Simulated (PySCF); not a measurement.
Computed spectra and the visible range. Vertical TDDFT excitations of isolated species (PySCF; the level stands beside each; core orbitals frozen in the response), one conformer each, no solvent. Relativistic effects are left out although some hold elements past zinc.

1. `C[SiH2]/C(F)=C/C(F)(F)F`
2. `O=C1C=C(S[SiH3])C(=O)C1`
3. `FC(F)([Si]1(CF)CC1)F`
4. `FCC(F)(F)[Si@@H]1C[C@H]1F`
5. `CPc1ccncc1`
6. `C1CCC[Se]CC1`
7. `CCCC(=[Se])CC`

Task: For which of them does the calculation put a singlet between 380 and 750 nm?

Result: 2 and 7.

1. (CAM-B3LYP/def2-SVPD on a GFN2-xTB geometry) 179 nm (f 0.503); 177 nm (f 0.009); 164 nm (f 0.014); 152 nm (f 0.010); 149 nm (f 0.019).
2. (PBE0/def2-SVPD on a GFN2-xTB geometry) 413 nm (f 0.000); 333 nm (f 0.195); 314 nm (f 0.000); 249 nm (f 0.000); 238 nm (f 0.000). S1 lies in the visible range (380 to 750 nm), at 413 nm, dark in the vertical dipole picture (f under 0.0005); light of that wavelength is violet, and its complementary colour is yellow-green; a Tamm–Dancoff triplet lies at 528 nm, without intensity as long as spin–orbit coupling is left out.
3. (wB97X-D/def2-SVPD on a GFN2-xTB geometry) 193 nm (f 0.001); 177 nm (f 0.195); 171 nm (f 0.015); 170 nm (f 0.002); 158 nm (f 0.143).
4. (wB97X-D/def2-SVPD on a GFN2-xTB geometry) 202 nm (f 0.016); 186 nm (f 0.166); 176 nm (f 0.012); 171 nm (f 0.023); 166 nm (f 0.004).
5. (wB97X-D/def2-SVPD on a GFN2-xTB geometry) 251 nm (f 0.011); 237 nm (f 0.001); 227 nm (f 0.029); 221 nm (f 0.193); 199 nm (f 0.028).
6. (CAM-B3LYP/def2-SVPD on a PBE0-D3(BJ)/def2-SVP geometry) 261 nm (f 0.000); 222 nm (f 0.028); 213 nm (f 0.026); 197 nm (f 0.017); 190 nm (f 0.008).
7. (PBE0/def2-SVPD on a PBE0-D3(BJ)/def2-SVP geometry) 557 nm (f 0.000); 251 nm (f 0.187); 227 nm (f 0.057); 222 nm (f 0.006); 212 nm (f 0.004). S1 lies in the visible range (380 to 750 nm), at 557 nm, dark in the vertical dipole picture (f under 0.0005); light of that wavelength is green, and its complementary colour is purple.

Wall times: TDDFT PBE0/def2-SVPD (2 runs, 15 to 19 atoms), 52 to 76 s each; TDDFT wB97X-D/def2-SVPD (3 runs, 15 to 16 atoms), 48 s to 1.9 min each; TDDFT CAM-B3LYP/def2-SVPD (2 runs, 15 to 19 atoms), 1.7 to 2.7 min each. They ran on one thread of various Arm Neoverse and Intel Xeon processors (where recorded). This isn't a like-for-like benchmark. Some hosts were shared with other jobs.
